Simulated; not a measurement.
The einsteinium ion Es+ inside a hard spherical wall (all orbitals vanish at R), configuration held at [Rn] 5f11 7s1 and not refilled when levels cross. Method: scalar-relativistic Kohn-Sham, PBE, spin-unpolarised, spherical densities, finite nucleus; Fermi nuclear charge, rms radius 5.85 fm (estimated from 0.836 A^(1/3) + 0.57 fm); computed with a radial shooting solver on a logarithmic mesh with Libxc functionals. Eigenvalues in eV, with the zero of energy where the potential of the charges vanishes at infinity; a dash marks a level that is unbound or too diffuse for the functional's potential to be trusted. A positive occupied level is held by the wall or, in an anion where self-interaction has pushed it up, behind a barrier. The pressure on the wall is -dE/dV.

| R (bohr) | E (hartree) | kinetic (hartree) | e(6s) | e(6p) | e(5f) | e(7s) | e(6d, empty) | e(7p, empty) | pressure (GPa) |
|---|---|---|---|---|---|---|---|---|---|
| free | -33794.2774 | 41066.257 | -64.689 | -31.302 | -11.279 | -9.439 | -6.340 | -5.135 | 0 |
| 20 | -33794.2774 | 41066.257 | -64.689 | -31.302 | -11.279 | -9.439 | -6.340 | -5.135 | < 0.0001 |
| 15 | -33794.2774 | 41066.257 | -64.689 | -31.302 | -11.279 | -9.439 | -6.340 | -5.134 | < 0.0001 |
| 10 | -33794.2772 | 41066.259 | -64.676 | -31.290 | -11.266 | -9.426 | -6.323 | -5.023 | 0.00595 |
| 8 | -33794.2748 | 41066.284 | -64.577 | -31.193 | -11.169 | -9.302 | -6.195 | -4.515 | 0.120 |
| 7 | -33794.2684 | 41066.335 | -64.405 | -31.028 | -10.999 | -9.036 | -5.963 | -3.727 | 0.518 |
| 6 | -33794.2476 | 41066.469 | -64.028 | -30.671 | -10.623 | -8.298 | -5.409 | -1.936 | 2.30 |
| 4 | -33793.8935 | 41068.310 | -60.932 | -27.808 | -7.354 | 0.564 | -0.234 | 14.084 | 82.4 |
| 2.5 | -33788.6783 | 41092.343 | -41.273 | -5.378 | 15.108 | 69.840 | 35.473 | 108.03 | 4540 |
| 2 | -33776.3122 | 41142.312 | -10.737 | 34.367 | 46.222 | 177.95 | 92.411 | 238.21 | 26400 |

Cost: 10 timed runs behind this took 0.15 to 0.19 s of wall time each (median 0.18 s), on one thread (processor not recorded).
